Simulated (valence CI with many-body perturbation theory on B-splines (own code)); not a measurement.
## Mc I: key properties

Method: configuration interaction combined with many-body perturbation theory (CI+MBPT): five valence electrons over a frozen Dirac-Fock core [Rn] 5f14 6d10, radial functions for each j: 9 s, 9 p, 8 d, 6 f, 3 g, 1 h, with the one-electron correlation potential Σ1, the two-electron term Σ2, the three-electron term Σ3, Breit, model QED; selected CI, second order for the rest, scaled by the run's own slope (own B-spline code, finite nucleus).

Mean errors against measured p-block spectra of neutral and singly charged atoms are about 60 cm⁻¹ for light ones, 150 cm⁻¹ for heavy ones and 200 to 350 for 6p and 7p shells, the worst levels three or four times that.

Levels are named by their leading jj configuration (3d3/2^4 stands for four electrons in 3d with j = 3/2), which in mixed levels can hold well under half, so a name can repeat and another be missing.

Rates and lifetimes use the calculated energies. Strong lines usually hold to 10 to 20 %, long lifetimes can be off by a factor of two.

(1) What is the ground level?

(2) Where does the other parity begin?

(3) How well does LS coupling describe the low levels?

(4) What is the ionisation energy?

(5) Among levels below 37502 cm⁻¹, which E1 lines absorb most strongly from the ground level?

Results:

(1) (7s^2 7p1/2^2 7p3/2) J=3/2, composition 44 % 7s²7p³ ²P° + 28 % 7s²7p³ ⁴S° + 25 % 7s²7p³ ²D°, g = 1.383.

(2) At (7s^2 7p1/2^2 8s) J=1/2, 16795 cm⁻¹.

(3) Among the lowest 15 levels the leading LS term, summed over configurations, holds 41 % on average. For single configurations the figures are 39 % in LS and 96 % in jj coupling. Terms mix most in the J = 3/2 level at 28656 cm⁻¹, where the leading one holds 32 %.

(4) 5.3055 eV.

(5) to (7s^2 7p1/2^2 7d5/2) J=5/2 at 332.4 nm, f = 0.368; to (7s^2 7p1/2^2 8s) J=1/2 at 595.4 nm, f = 0.179; to (7s^2 7p1/2^2 8d5/2) J=5/2 at 279.8 nm, f = 0.121.

Run time: the calculation behind this needed 4.5 min (wall time) on one thread of Intel Xeon at 2.3 GHz. The host was shared with other jobs.
